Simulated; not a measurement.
`B[SiH2]SC#N` + `C[SiH2][SiH](C)Cl` → `B[SiH2][SiH](C)Cl` + `C[SiH2]SC#N`  (redistribution)

Isolated molecules relaxed with PBE0-D4/def2-TZVP; ΔE leaves out vibrations. CBS: MP2 limit from def2 TZ/QZ plus the TZ coupled-cluster correction, frozen cores. DFT in def2-TZVPP. One conformer a species, not always the lowest. Close contacts that the SMILES don't draw, and that count in the energies: S···B 2.08 Å in `B[SiH2]SC#N`; Cl···B 2.25 Å in `B[SiH2][SiH](C)Cl`.

Is it downhill or uphill in electronic energy at CCSD(T)/CBS, and by how much? (Best estimate.)

The program gave: Downhill: ΔE = -0.05 eV.

What do these levels give: r2SCAN-D4, ωB97X-V, PBE, r2SCAN, MP2/def2-TZVPP, SCS-MP2/def2-TZVPP, CCSD/def2-TZVPP, CCSD(T)/def2-TZVPP, HF/def2-QZVPP, MP2/def2-QZVPP, SCS-MP2/def2-QZVPP, HF/CBS(def2)? (Best estimate.)

Computed: r2SCAN-D4 0.00, ωB97X-V -0.07, PBE 0.04, r2SCAN 0.00, MP2/def2-TZVPP -0.03, SCS-MP2/def2-TZVPP -0.05, CCSD/def2-TZVPP -0.07, CCSD(T)/def2-TZVPP -0.05, HF/def2-QZVPP -0.16, MP2/def2-QZVPP -0.03, SCS-MP2/def2-QZVPP -0.05, HF/CBS(def2) -0.16 eV.

Largest T1 diagnostic among the species: 0.015.

In def2-TZVPP, CCSD(T) changes the Hartree–Fock value by +0.11 eV (the triples alone add +0.02 eV) and MP2 changes it by +0.13 eV. From PBE to PBE0 (25 % exact exchange), in def2-TZVPP and without D4, ΔE moves by −0.05 eV. The D4 term adds −0.03 eV with B3LYP and −0.02 eV with PBE0; it sums over pairs of atoms, weighted by their polarisabilities, and B3LYP, whose exchange is more repulsive, gets the larger term.

B3LYP here is the variant with VWN-RPA as its local correlation; programs differ in this.

Wall times of runs on species here (9 to 14 atoms): PBE0-D4/def2-TZVPP single point (4 runs), 1.5 to 5.5 s each on 2 to 4 threads, plus one NVIDIA H100 GPU for one of the runs; PBE0-D4/def2-TZVP vibrational analysis, 3.3 min on 2 threads. They ran on various AMD EPYC and Arm Neoverse processors. The hosts and some GPUs were shared with other jobs. The program was a development build.
